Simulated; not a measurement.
`CC(C)[NH][InH][Cl]`, charge 0, multiplicity 1.

**Question.** Give a relaxed structure at PBE0-D4/def2-TZVP (the Gaussian-basis code of the program). (Estimate.)

**Answer.** The program gave:
```xyz
15

C    -1.028    1.318    0.759
C    -0.732   -0.099    0.286
C    -0.822   -0.196   -1.223
N     0.561   -0.554    0.749
In    2.213   -1.007   -0.267
Cl    3.878   -1.402    1.337
H    -2.035    1.631    0.468
H    -0.307    2.019    0.329
H    -0.957    1.388    1.848
H    -1.510   -0.759    0.703
H    -0.087    0.465   -1.697
H    -0.641   -1.218   -1.567
H    -1.810    0.105   -1.576
H     0.673   -0.491    1.750
H     2.606   -1.201   -1.899
```
This is one stationary point; other conformers may exist.

Wall time of a run on this molecule (15 atoms): PBE0-D4/def2-TZVP relaxation, 48 s. It ran on one NVIDIA H100 GPU, with 2 threads of AMD EPYC 7R13. The host and GPU were shared with other jobs. The program was a development build.
